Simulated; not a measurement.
Reactions of CH5NOSn (`C[O][Sn][NH2]`).

Calculated with an electronic-structure code (gas phase, PBE0-D4/def2-TZVP geometries, no zero-point term in ΔE). CBS: MP2 limit from def2 TZ/QZ plus the TZ coupled-cluster correction, frozen cores. This one scheme is used for every species. Elements past krypton have def2 core potentials. For Br, Sn outer-core shells are correlated without core-valence functions, which leaves a few kJ/mol of doubt a bond. Scalar relativity is left out up to krypton. Each species was taken in one conformer, which may not be the lowest. Close contacts that the SMILES don't draw, and that count in the energies: O···B 1.68 Å in `BCO`.

```csv
reaction,HF/CBS(def2) (kJ/mol),CCSD(T)/CBS(def2) (kJ/mol)
`C[O][Sn][NH2]` + H₂O → `C[O][Sn][OH]` + NH₃,-34,-29
`C[O][Sn][NH2]` + `BCO` → `BCOC` + `[NH2][Sn][OH]`,-51,-15
`C[O][Sn][NH2]` + HCl → `C[O][Sn][Cl]` + NH₃,-118,-105
`C[O][Sn][NH2]` + `CNP` → `CN(C)P` + `[NH2][Sn][OH]`,-25,-36
`C[O][Sn][NH2]` + CH₃SH → `C[O][Sn][S]C` + NH₃,-36,-47
`C[O][Sn][NH2]` + CH₃SH → `C[S][Sn][NH2]` + CH₃OH,-24,-28
`C[O][Sn][NH2]` + H₂O → `[NH2][Sn][OH]` + CH₃OH,-7,5
`C[O][Sn][NH2]` + H–F → `C[O][Sn][F]` + NH₃,-91,-75
`C[O][Sn][NH2]` + HBr → `C[O][Sn][Br]` + NH₃,-131,-120
`C[O][Sn][NH2]` + HBr → `[NH2][Sn][Br]` + CH₃OH,-108,-88
```

Largest T1 diagnostic: 0.017, for `C[O][Sn][F]`.

Wall times of runs on species here: PBE0-D4/def2-TZVP vibrational analysis (19 runs), 0.8 s to 2.9 min each. They ran on 2 to 4 threads of various AMD EPYC, Arm Neoverse and Intel Xeon processors (where recorded). Some shared hosts; development build.
